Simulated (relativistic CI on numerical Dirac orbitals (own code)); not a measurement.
Calculated levels, Ac³⁶⁺

Computed by Dirac-Coulomb-Breit CI, KLI orbitals optimised for each configuration, model QED (radiative potential, 1s self-energy scaled to tabulated hydrogen-like ionisation energies), unscaled Slater integrals (own radial code, finite nucleus).

Configuration list (outside the closed core [Ar] 3d10 4p6 4d10): 4s2 4f7, 4s2 4f6 5s, 4s2 4f5 5s2, 4s 4f8, 4f9. Levels of other configurations are missing.

The lowest level is 4s2 4f7 8S°_7/2, with 38 % of that term; Hund's rules for 4s2 4f7 give 8S° with J = 7/2, in agreement.

```tsv
No.	Configuration	Term	J	E (eV)	%	Next component (%)	Landé g
1	4s2 4f7	8S°	7/2	0.0000	38	31 6P°	1.694
2	4s2 4f7	8S°	7/2	7.2543	23	17 4H°	1.186
3	4s2 4f7	6P°	5/2	12.2869	24	23 6D°	1.420
4	4s2 4f7	4H°	9/2	12.8708	24	20 6I°	1.104
5	4s2 4f7	6I°	7/2	13.7619	22	21 4H°	1.106
6	4s2 4f7	4K°	17/2	14.0926	33	31 6I°	1.146
7	4s2 4f7	6P°	3/2	15.0979	39	22 6D°	1.937
8	4s2 4f7	6I°	11/2	15.4770	32	20 4H°	1.085
9	4s2 4f7	6I°	13/2	16.2270	32	19 4H°	1.110
10	4s2 4f7	6I°	9/2	17.2166	18	17 6F°	1.173
11	4s2 4f7	6I°	15/2	17.2494	46	23 4K°	1.164
12	4s2 4f7	4D°	7/2	18.1784	26	16 2F°	1.297
13	4s2 4f7	6D°	5/2	19.3657	21	20 4G°	1.069
14	4s2 4f7	6G°	11/2	20.1434	28	17 4H°	1.213
15	4s2 4f7	6D°	9/2	20.9301	22	21 4F°	1.210
16	4s2 4f7	6I°	17/2	21.5717	33	26 4N°	1.047
17	4s2 4f7	6I°	7/2	21.5888	19	18 6D°	1.072
18	4s2 4f7	6H°	13/2	21.8333	22	18 4H°	1.145
19	4s2 4f7	4D°	3/2	21.8488	28	24 4F°	0.793
20	4s2 4f7	6P°	5/2	22.1559	37	19 4D°	1.411
21	4s2 4f7	6I°	11/2	22.5828	31	20 4G°	1.115
22	4s2 4f7	6D°	1/2	23.1324	72	14 4D°	2.733
23	4s2 4f7	4F°	7/2	23.3171	21	19 4G°	1.067
24	4s2 4f7	6D°	3/2	23.4425	28	23 6P°	1.587
25	4s2 4f7	6I°	13/2	23.4427	33	17 4H°	1.142
26	4s2 4f7	4D°	1/2	24.3209	47	38 6F°	-0.026
27	4s2 4f7	6I°	15/2	24.6885	24	21 4I°	1.119
28	4s2 4f7	4N°	19/2	25.0226	38	26 2M°	1.042
29	4s2 4f7	4G°	9/2	25.0675	23	14 6H°	1.072
30	4s2 4f7	4N°	23/2	25.1275	45	36 2O°	1.062
31	4s2 4f7	4G°	9/2	25.6280	20	12 6G°	1.113
32	4s2 4f7	4L°	13/2	25.8848	28	27 4H°	1.061
33	4s2 4f7	6G°	7/2	26.3778	32	13 4D°	1.120
34	4s2 4f7	4K°	11/2	26.6035	29	20 2I°	1.039
35	4s2 4f7	6G°	5/2	26.6855	24	24 2F°	0.815
36	4s2 4f7	4N°	21/2	26.8861	48	18 4M°	1.050
37	4s2 4f7	4L°	15/2	27.0922	45	11 4M°	1.024
38	4s2 4f7	4H°	11/2	27.8452	34	20 4I°	1.100
39	4s2 4f7	6H°	5/2	27.8556	19	18 6D°	1.002
40	4s2 4f7	2P°	3/2	27.8781	24	17 6P°	1.457
41	4s2 4f7	6G°	9/2	28.2855	22	19 4H°	1.059
42	4s2 4f7	2G°	7/2	28.2941	18	16 6P°	1.183
43	4s2 4f7	6F°	5/2	28.9237	23	19 4F°	1.045
44	4s2 4f7	2I°	11/2	29.2417	23	20 6G°	1.052
45	4s2 4f7	4G°	7/2	29.3822	27	17 4H°	0.998
46	4s2 4f7	6F°	3/2	29.3933	38	23 6G°	0.769
47	4s2 4f7	6H°	15/2	29.4214	25	22 2K°	1.095
48	4s2 4f7	4L°	17/2	29.4676	33	18 4N°	1.037
49	4s2 4f7	4I°	15/2	29.7575	32	29 4K°	1.104
50	4s2 4f7	4I°	13/2	29.9249	24	20 4H°	1.080
51	4s2 4f7	2H°	9/2	30.2518	23	19 4I°	1.068
52	4s2 4f7	4L°	19/2	30.3598	31	23 2M°	1.059
53	4s2 4f7	4G°	9/2	30.6983	18	17 4H°	1.079
54	4s2 4f7	6G°	7/2	30.7232	21	20 4G°	1.027
55	4s2 4f7	4H°	11/2	30.7236	26	15 4G°	1.088
56	4s2 4f7	4I°	13/2	30.7930	41	30 2I°	1.067
57	4s2 4f7	4L°	17/2	30.9313	25	22 4M°	1.054
58	4s2 4f7	4L°	13/2	31.1736	20	17 4H°	1.037
59	4s2 4f7	4G°	9/2	31.1792	31	24 4H°	1.101
60	4s2 4f7	4D°	3/2	31.2991	51	17 4F°	1.057
61	4s2 4f7	4D°	1/2	31.3397	79	15 2P°	0.163
62	4s2 4f7	4H°	7/2	31.8184	21	19 4G°	1.071
63	4s2 4f7	4G°	5/2	32.1500	32	29 2F°	0.810
64	4s2 4f7	4G°	11/2	32.2682	29	13 6I°	1.115
65	4s2 4f7	2L°	17/2	32.8285	26	25 4L°	1.054
66	4s2 4f7	4L°	19/2	32.8934	44	27 4N°	1.062
67	4s2 4f7	4G°	5/2	32.9190	28	19 6P°	1.110
68	4s2 4f7	4K°	11/2	32.9994	19	15 4H°	1.096
69	4s2 4f7	4G°	7/2	33.1771	31	23 2G°	0.980
70	4s2 4f7	4H°	13/2	33.5235	21	20 2I°	1.070
```

Energies count from the lowest computed level; ° marks odd parity.

The mean weight of the leading LS term, summed over parents, in these 70 levels is 30 %, and that of the leading jj configuration (from the same eigenvectors) 66 %, so jj coupling describes them better and the LS labels are nominal.

At this charge energies of transitions that change n are usually good to better than 1 %, and those within a shell (Δn = 0) to a few per cent. Terms inside the open d or f shell come out 10 to 20 % too wide with unscaled integrals.

LS names give the leading component of a level, which can be under half, so a name can repeat, a term be missing and a line seem to break the LS rules.

Run time: the calculation behind this took 0.58 s on one thread (processor not recorded).
